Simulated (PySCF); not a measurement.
Job file and geometry (Å, from GFN2-xTB) of an NMR shielding run on `[Si@@H](OCC)(O)[Se][SiH3]`, C₂H₁₀O₂SeSi₂, PySCF, GIAO PBE0/pcSseg-1 NMR shielding, non-relativistic, gas phase; density fitting, a coarse starting grid and PySCF grid level 2 are the driver's defaults:

```
$ OMP_NUM_THREADS=1 python probes_run.py task.json out

{"job": {"kind": "nmr", "xc": "PBE0", "basis": "pcSseg-1"}, "charge": 0, "multiplicity": 1}
C     -2.167547     0.452294    -0.794794
C     -1.323583    -0.701969    -0.280680
O     -0.039878    -0.267394     0.087082
Si     0.392566     0.351079     1.509676
O     -0.547724     1.609617     1.915032
Se     2.520656     1.010775     1.125276
Si     2.735802     0.333738    -1.048844
H     -2.266266     1.206533    -0.018242
H     -1.690454     0.901130    -1.663090
H     -3.154444     0.094848    -1.075400
H     -1.183951    -1.458595    -1.059985
H     -1.814937    -1.172893     0.576366
H      0.335883    -0.652906     2.564405
H     -0.221674     2.279300     2.510779
H      1.835761     1.132309    -1.874992
H      4.132118     0.635665    -1.339837
H      2.450675    -1.092039    -1.142662
```

**Question.** Write the output of this run.

**Answer.** 
```
coarse grid: 65600 points
cycle   1  E = -3212.0924120321  dE = -2.516e-01  |g| = 1.123e+00  |ddm| = 3.775e+00
cycle   2  E = -3211.8958783573  dE =  1.965e-01  |g| = 1.432e+00  |ddm| = 1.783e+00
cycle   3  E = -3212.2460586276  dE = -3.502e-01  |g| = 2.264e-01  |ddm| = 1.330e+00
cycle   4  E = -3212.2547830346  dE = -8.724e-03  |g| = 4.443e-02  |ddm| = 2.033e-01
cycle   5  E = -3212.2551991932  dE = -4.162e-04  |g| = 1.983e-02  |ddm| = 5.735e-02
cycle   6  E = -3212.2552731401  dE = -7.395e-05  |g| = 4.507e-03  |ddm| = 1.699e-02
cycle   7  E = -3212.2552760678  dE = -2.928e-06  |g| = 1.715e-03  |ddm| = 3.978e-03
final grid: 135480 points
cycle   8  E = -3212.2553054375  dE =  5.039e-07  |g| = 2.527e-03  |ddm| = 3.123e-03
cycle   9  E = -3212.2553039431  dE =  1.494e-06  |g| = 3.895e-03  |ddm| = 4.233e-03
cycle  10  E = -3212.2553065084  dE = -2.565e-06  |g| = 2.348e-04  |ddm| = 2.630e-03
cycle  11  E = -3212.2553065193  dE = -1.089e-08  |g| = 1.718e-05  |ddm| = 1.883e-04
cycle  12  E = -3212.2553065194  dE = -5.730e-11  |g| = 6.988e-06  |ddm| = 2.295e-05
converged SCF energy = -3212.2553065194

GIAO shielding tensors (ppm)
atom      isotropic    diamagn.    paramagn.     s11        s22        s33       span
  0 C      165.725     248.795     -83.071    146.568    165.028    185.578     39.011
  1 C      122.285     241.589    -119.304     87.987    110.455    168.414     80.427
  2 O      259.628     401.379    -141.751    219.762    253.235    305.887     86.125
  3 Si     365.875     881.525    -515.650    340.113    367.757    389.754     49.640
  4 O      256.307     389.462    -133.155    229.571    257.466    281.883     52.312
  5 Se    2303.935    3007.012    -703.077   2081.370   2143.523   2686.911    605.541
  6 Si     410.105     879.898    -469.792    377.309    404.567    448.440     71.131
  7 H       29.664      30.322      -0.658     24.493     30.876     33.624      9.130
  8 H       30.005      30.730      -0.725     26.317     28.973     34.725      8.408
  9 H       30.741      28.003       2.739     26.571     27.217     38.437     11.865
 10 H       27.535      30.067      -2.532     21.921     27.287     33.398     11.477
 11 H       27.620      30.033      -2.412     22.655     26.991     33.215     10.560
 12 H       25.974      29.766      -3.792     21.833     23.688     32.402     10.569
 13 H       29.617      30.777      -1.160     21.630     25.129     42.092     20.462
 14 H       26.899      30.312      -3.414     22.588     25.158     32.950     10.361
 15 H       27.184      28.568      -1.384     22.726     24.774     34.052     11.326
 16 H       27.052      30.031      -2.979     23.162     25.091     32.902      9.740
```

Relativistic effects, spin–orbit coupling among them, are left out; they matter for Se and for the light atoms bonded to it.

Size and cost of the density-fitted run: 207 basis functions, 74 s wall time on 1 thread of an Arm Neoverse N1, shared host; peak memory 0.87 GiB.
